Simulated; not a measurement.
Bonds to the group Y in Y-Ge(OH)3. Gas-phase values, no solvent. Each species was relaxed from one start; no search for lower structures was made at this level. Strings in code marks are SMILES.

The HOMO from two functionals at the same geometries (B3LYP-D3(BJ)/def2-SVP), both: PBE-D3(BJ)/def2-TZVP and CAM-B3LYP-D3(BJ)/def2-TZVP.

| species | PBE-D3(BJ)/def2-TZVP (eV) | CAM-B3LYP-D3(BJ)/def2-TZVP (eV) |
|---|---|---|
| Y = methyl (`[CH3][Ge]([OH])([OH])[OH]`) | -6.88 | -9.97 |
| Y = isopropyl (`C[CH](C)[Ge]([OH])([OH])[OH]`) | -6.55 | -9.37 |
| Y = n-butyl | -6.67 | -9.57 |
| Y = tert-butyl (`C[C](C)(C)[Ge]([OH])([OH])[OH]`) | -6.42 | -9.14 |
| Y = vinyl (`C=[CH][Ge]([OH])([OH])[OH]`) | -6.90 | -9.67 |
| Y = allyl (`C=C[CH2][Ge]([OH])([OH])[OH]`) | -6.17 | -8.61 |
| Y = trifluoromethyl | -7.38 | -10.55 |
| Y = 2,2,2-trifluoroethyl | -7.30 | -10.54 |

Over these rows, drawn at random from the members with no instability flagged (it was tested for open shells, ions and some series alone), PBE minus CAM-B3LYP-D3(BJ): mean +2.89 eV, from +2.44 eV to +3.24 eV.
